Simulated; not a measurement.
Reactions of `N[SiH](F)CCl`.

Gas-phase electronic energies from the program, PBE0-D4/def2-TZVP geometries. CCSD(T)/CBS is the MP2 limit (def2-TZVPP, def2-QZVPP) plus CCSD(T) − MP2 in def2-TZVPP, frozen cores. This one scheme is used for every species. Functionals use def2-TZVPP. B3LYP here is the variant with VWN-RPA as its local correlation; programs differ in this. For Ge, Se outer-core shells are correlated without core-valence functions, which leaves a few kJ/mol of doubt a bond. Scalar relativity is left out up to krypton. One conformer a species, not always the lowest. Close contacts that the SMILES don't draw, and that count in the energies: Al···F 2.03 Å in `N[SiH](F)[CH2][AlH2]`.

| reaction | ωB97X-V (kJ/mol) | B3LYP-D4 (kJ/mol) | CCSD(T)/CBS(def2) (kJ/mol) |
| --- | --- | --- | --- |
| `N[SiH](F)CCl` + `[SiH3][SeH]` → `ClC[SiH2][SeH]` + `N[SiH2]F` | 1 | 0 | -2 |
| `N[SiH](F)CCl` + `O=C[CH2][GeH3]` → `N[SiH](C=O)CCl` + `F[CH2][GeH3]` | 267 | 266 | 277 |
| `N[SiH](F)CCl` + `F[SiH]([SiH3])[SiH3]` → `N[SiH]([SiH3])CCl` + `F[SiH](F)[SiH3]` | 11 | 11 | 10 |
| `N[SiH](F)CCl` + CH₃NH₂ → `CN[SiH](N)F` + `CCl` | -78 | -80 | -79 |
| `N[SiH](F)CCl` + `CCC` → `CC(C)CCl` + `N[SiH2]F` | 21 | 25 | 19 |
| `N[SiH](F)CCl` + `[CH3][Zn][CH2][AlH2]` → `N[SiH](F)[CH2][AlH2]` + `[CH3][Zn][CH2]Cl` | -23 | -18 | -20 |
| `N[SiH](F)CCl` + `N[SiH2]N` → `N[SiH2]N[SiH](N)F` + `CCl` | -87 | -90 | -88 |
| `N[SiH](F)CCl` + `C[SiH2]N` → `N[SiH2]C[SiH](N)F` + `CCl` | -28 | -29 | -28 |
| `N[SiH](F)CCl` + `[BH]1C=[CH][AlH]1` → `N[SiH2]CCl` + `F[C]1=C[BH][AlH]1` | 190 | 190 | 204 |
| `N[SiH](F)CCl` + `N=CO` → `N[SiH](F)/N=C/O` + `CCl` | -72 | -74 | -72 |

Largest T1 diagnostic: 0.014, for `N=CO`.

Wall-clock times of runs on species here (5 to 15 atoms): PBE0-D4/def2-TZVPP single point (27 runs), 0.85 to 6 s each on 2 to 4 threads, plus one NVIDIA H100 GPU for 3 of the runs; PBE0-D4/def2-TZVP vibrational analysis (17 runs), 16 s to 5 min each on 2 to 4 threads, plus one NVIDIA H100 GPU for one of the runs. They ran on various AMD EPYC, Arm Neoverse and Intel Xeon processors (where recorded). Some hosts and some GPUs were shared with other jobs. The program was a development build.
